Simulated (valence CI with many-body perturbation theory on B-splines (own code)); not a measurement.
**E1 line list for Fm⁶⁹⁺**

Calculated by valence CI with perturbative core correlation (CI+MBPT): three valence electrons over a frozen Dirac-Fock core [Ar] 3d10, a basis of 11 s, 11 p, 10 d, 8 f, 5 g, 2 h functions for each j, with the one-electron correlation potential Σ1, the two-electron term Σ2, the three-electron term Σ3, Breit, model QED; selected CI, second order for the rest, scaled by the run's own slope (own B-spline code, finite nucleus).

No measured spectrum was set against this ion. As an estimate, large intervals hold to a few tenths of a per cent, small ones and those within an open d or f shell to about a per cent.

Lines 101 to 150 of 568 in falling wavelength, among levels below 160.97 Ry, chosen from the strongest by gf and those to the six lowest levels. Wavelengths and rates use the calculated energies. Electric multipoles are in the length gauge, E1 and E2 with the static RPA response of the core. Weak lines are less certain than strong ones. Lines between different terms over intervals too small for the method are left out, as are lines whose strength nearly cancels. Where a level lies close to another of its J and parity, the split of strength between their lines is uncertain. The highest levels of a list are the least certain.

Levels are named by their leading jj configuration (3d3/2^4 stands for four electrons in 3d with j = 3/2), which in mixed levels can hold well under half, so a name can repeat and another be missing. Letters in brackets count levels of one name in rising energy.

| λ vac (Å) | Upper | Lower | A (s⁻¹) | S (a.u.) with core polarisation | S without |
| --- | --- | --- | --- | --- | --- |
| 41.81 | (4s 4d3/2 4f7/2) J=5/2 [a] | (4s 4d3/2 4d5/2) J=3/2 [a] | 3.71e+11 | 8.03e-02 | 8.35e-02 |
| 41.79 | (4s 4d5/2 4f7/2) J=9/2 [b] | (4s 4d5/2^2) J=7/2 | 1.38e+12 | 4.96e-01 | 5.16e-01 |
| 41.76 | (4s 4d5/2 4f7/2) J=7/2 [b] | (4s 4d5/2^2) J=5/2 | 6.52e+11 | 1.87e-01 | 1.95e-01 |
| 41.76 | (4p1/2 4p3/2 4f7/2) J=5/2 [a] | (4p1/2 4p3/2 4d5/2) J=3/2 [a] | 4.36e+11 | 9.41e-02 | 9.78e-02 |
| 41.70 | (4s 4d3/2 4f7/2) J=7/2 [a] | (4s 4d3/2 4d5/2) J=5/2 [a] | 3.29e+11 | 9.42e-02 | 9.79e-02 |
| 41.64 | (4s 4d3/2 4f7/2) J=9/2 [b] | (4s 4d3/2 4d5/2) J=7/2 [b] | 3.38e+11 | 1.20e-01 | 1.25e-01 |
| 41.47 | (4s 4p3/2 4f7/2) J=9/2 [b] | (4s 4p3/2 4d5/2) J=7/2 [b] | 3.98e+11 | 1.40e-01 | 1.46e-01 |
| 41.24 | (4s 4d3/2 4f7/2) J=9/2 [a] | (4s 4d3/2 4d5/2) J=7/2 [a] | 3.21e+11 | 1.11e-01 | 1.16e-01 |
| 41.23 | (4s 4p3/2 4f5/2) J=7/2 [b] | (4s 4p3/2 4d5/2) J=5/2 [a] | 1.05e+11 | 2.90e-02 | 3.02e-02 |
| 41.21 | (4s 4p3/2 4f7/2) J=3/2 | (4s 4p3/2 4d5/2) J=3/2 [a] | 2.73e+11 | 3.77e-02 | 3.92e-02 |
| 41.17 | (4s 4d5/2 4f7/2) J=11/2 [b] | (4s 4d5/2^2) J=9/2 | 1.13e+12 | 4.65e-01 | 4.83e-01 |
| 41.00 | (4s 4p3/2 4f7/2) J=5/2 [a] | (4s 4p3/2 4d5/2) J=5/2 [a] | 1.99e+11 | 4.06e-02 | 4.22e-02 |
| 40.89 | (4p1/2 4p3/2 4f7/2) J=11/2 | (4p1/2 4p3/2 4d5/2) J=9/2 | 4.74e+11 | 1.92e-01 | 1.99e-01 |
| 40.82 | (4s 4d3/2 4f7/2) J=11/2 | (4s 4d3/2 4d5/2) J=9/2 | 3.05e+11 | 1.23e-01 | 1.28e-01 |
| 40.73 | (4p1/2 4p3/2 4f7/2) J=9/2 [a] | (4p1/2 4p3/2 4d5/2) J=7/2 [a] | 6.02e+11 | 2.01e-01 | 2.09e-01 |
| 40.68 | (4p1/2 4p3/2 4f7/2) J=9/2 [b] | (4p1/2 4p3/2 4d5/2) J=9/2 | 1.45e+11 | 4.81e-02 | 5.01e-02 |
| 40.39 | (4s 4p3/2 4f7/2) J=11/2 | (4s 4p3/2 4d5/2) J=9/2 | 5.91e+11 | 2.31e-01 | 2.40e-01 |
| 40.27 | (4p1/2 4p3/2 4f7/2) J=5/2 [b] | (4p1/2 4p3/2 4d5/2) J=5/2 [a] | 2.04e+11 | 3.94e-02 | 4.09e-02 |
| 40.19 | (4p1/2 4p3/2 4f7/2) J=7/2 [b] | (4p1/2 4p3/2 4d5/2) J=7/2 [a] | 1.30e+11 | 3.34e-02 | 3.48e-02 |
| 39.85 | (4s 4p3/2 4f7/2) J=9/2 [b] | (4s 4p3/2 4d5/2) J=7/2 [a] | 2.36e+11 | 7.38e-02 | 7.68e-02 |
| 39.58 | (4s 4p3/2 4f7/2) J=9/2 [a] | (4s 4p3/2 4d5/2) J=9/2 | 1.96e+11 | 5.99e-02 | 6.24e-02 |
| 38.79 | (4s 4d5/2 4f5/2) J=9/2 [b] | (4s 4p3/2 4f7/2) J=7/2 [b] | 9.44e+10 | 2.72e-02 | 2.83e-02 |
| 38.00 | (4s 4p1/2 4d5/2) J=5/2 [a] | (4s 4p1/2 4p3/2) J=3/2 [b] | 1.37e+10 | 2.22e-03 | 2.31e-03 |
| 37.83 | (4s^2 4p3/2) J=3/2 | (4s 4p1/2^2) J=1/2 | 9.68e+08 | 1.03e-04 | 1.08e-04 |
| 37.65 | (4s 4d5/2 4f5/2) J=11/2 | (4s 4p3/2 4f7/2) J=9/2 [a] | 2.70e+11 | 8.54e-02 | 8.89e-02 |
| 37.59 | (4s 4d3/2 4d5/2) J=7/2 [b] | (4s 4p3/2 4d3/2) J=5/2 [b] | 1.66e+11 | 3.47e-02 | 3.62e-02 |
| 37.56 | (4s 4d5/2 4f7/2) J=5/2 [a] | (4s 4p3/2 4f7/2) J=5/2 [b] | 3.73e+11 | 5.85e-02 | 6.09e-02 |
| 37.48 | (4s 4p3/2 4d5/2) J=3/2 [a] | (4s 4p3/2^2) J=3/2 | 4.48e+11 | 4.65e-02 | 4.85e-02 |
| 37.35 | (4s 4d5/2^2) J=5/2 | (4s 4p3/2 4d5/2) J=3/2 [b] | 5.28e+11 | 8.15e-02 | 8.49e-02 |
| 37.29 | (4s 4d5/2 4f7/2) J=7/2 [a] | (4s 4p3/2 4f7/2) J=7/2 [b] | 4.07e+11 | 8.33e-02 | 8.67e-02 |
| 37.27 | (4s 4d5/2 4f7/2) J=11/2 [a] | (4s 4p3/2 4f7/2) J=9/2 [b] | 8.38e+11 | 2.57e-01 | 2.68e-01 |
| 36.99 | (4p1/2 4d3/2 4d5/2) J=7/2 [a] | (4p1/2 4p3/2 4d3/2) J=7/2 | 2.21e+11 | 4.41e-02 | 4.60e-02 |
| 36.79 | (4s 4d5/2 4f5/2) J=9/2 [b] | (4s 4p3/2 4f5/2) J=7/2 [b] | 1.31e+12 | 3.23e-01 | 3.37e-01 |
| 36.79 | (4p1/2 4d5/2^2) J=3/2 | (4p1/2 4p3/2 4d5/2) J=1/2 | 6.51e+11 | 6.40e-02 | 6.67e-02 |
| 36.76 | (4s 4d3/2 4d5/2) J=5/2 [b] | (4s 4p3/2 4d3/2) J=5/2 [b] | 3.34e+11 | 4.91e-02 | 5.12e-02 |
| 36.75 | (4s 4d5/2^2) J=3/2 | (4s 4p3/2 4d5/2) J=5/2 [b] | 3.26e+11 | 3.19e-02 | 3.33e-02 |
| 36.70 | (4p1/2 4d3/2 4d5/2) J=9/2 | (4p1/2 4p3/2 4d3/2) J=7/2 | 1.92e+11 | 4.68e-02 | 4.87e-02 |
| 36.70 | (4s 4d5/2^2) J=9/2 | (4s 4p3/2 4d5/2) J=7/2 [b] | 8.22e+11 | 2.00e-01 | 2.09e-01 |
| 36.67 | (4s 4d5/2 4f5/2) J=5/2 [b] | (4s 4p3/2 4f5/2) J=3/2 [b] | 4.74e+11 | 6.91e-02 | 7.20e-02 |
| 36.66 | (4p1/2 4d5/2^2) J=5/2 | (4p1/2 4p3/2 4d5/2) J=3/2 [b] | 6.69e+11 | 9.77e-02 | 1.02e-01 |
| 36.64 | (4s 4d5/2^2) J=7/2 | (4s 4p3/2 4d5/2) J=5/2 [b] | 2.11e+12 | 4.10e-01 | 4.27e-01 |
| 36.49 | (4p1/2 4d3/2 4d5/2) J=5/2 [b] | (4p1/2 4p3/2 4d3/2) J=5/2 [b] | 2.46e+11 | 3.54e-02 | 3.69e-02 |
| 36.47 | (4s 4d5/2 4f7/2) J=9/2 [a] | (4s 4p3/2 4f5/2) J=7/2 [b] | 2.77e+11 | 6.64e-02 | 6.92e-02 |
| 36.46 | (4s 4d5/2 4f7/2) J=11/2 [b] | (4s 4p3/2 4f7/2) J=9/2 [b] | 1.56e+11 | 4.47e-02 | 4.67e-02 |
| 36.44 | (4s 4d3/2 4d5/2) J=7/2 [a] | (4s 4p3/2 4d3/2) J=7/2 | 1.93e+11 | 3.69e-02 | 3.84e-02 |
| 36.43 | (4p1/2 4d5/2^2) J=7/2 | (4p1/2 4p3/2 4d5/2) J=5/2 [b] | 2.09e+12 | 3.98e-01 | 4.15e-01 |
| 36.38 | (4s 4d5/2 4f5/2) J=3/2 [b] | (4s 4p3/2 4f5/2) J=3/2 [b] | 4.28e+11 | 4.07e-02 | 4.25e-02 |
| 36.38 | (4p1/2 4d5/2^2) J=9/2 | (4p1/2 4p3/2 4d5/2) J=7/2 [b] | 1.77e+12 | 4.21e-01 | 4.39e-01 |
| 36.34 | (4s 4d5/2 4f5/2) J=7/2 [b] | (4s 4p3/2 4f5/2) J=5/2 [b] | 9.36e+11 | 1.77e-01 | 1.85e-01 |
| 36.23 | (4s 4d5/2^2) J=3/2 | (4s 4p3/2 4d5/2) J=3/2 [b] | 6.04e+11 | 5.67e-02 | 5.92e-02 |

The run behind this took 2.3 min of wall time on one thread of Intel Xeon Platinum 8259CL (Skylake/Cascade Lake). The host was shared, so the time is rough.
